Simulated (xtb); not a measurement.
In(H)2(NCO) (CH2InNO), SMILES O=C=[N][InH2]. All values are semi-empirical tight-binding results from xtb (GFN2-xTB unless named), good for trends rather than for accurate numbers. The structure is a stationary point at GFN2-xTB.

For metal compounds this method's bond lengths and energies can be far off.

Computed properties:
```
Property                                      Result
-------------------------------------  -------------
point group as xtb finds it                       Cs
orbital gap                                  4.05 eV
zero-point energy                      14.2 kcal/mol
G − E(el) at 298.15 K (modified RRHO)  -5.1 kcal/mol
```
